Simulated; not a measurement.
Species: Sg II. Configuration: [Rn] 5f14 6d3 7s2. All-electron calculation, Dirac Kohn-Sham, PBE, spin-unpolarised, spherical densities, finite nucleus; open shells are shared between the two j in proportion to 2j + 1; Fermi nuclear charge, rms radius 5.97 fm (estimated from 0.836 A^(1/3) + 0.57 fm). Program: a radial shooting solver on a logarithmic mesh with Libxc functionals.

X-ray form factor f0, the Fourier transform of the density (f0(0) = 105):

| sin(theta)/lambda (1/angstrom) | f0 (electrons) |
|---|---|
| 0.05 | 103.709 |
| 0.1 | 100.301 |
| 0.15 | 95.743 |
| 0.2 | 90.825 |
| 0.25 | 85.936 |
| 0.3 | 81.215 |
| 0.4 | 72.480 |
| 0.5 | 64.892 |
| 0.6 | 58.516 |
| 0.8 | 48.804 |
| 1 | 41.888 |
| 1.25 | 35.524 |
| 1.5 | 30.529 |
| 2 | 22.695 |

The calculation behind this took 0.22 s (wall time) on one thread of Arm Neoverse V2. The host was shared, so the time is rough.
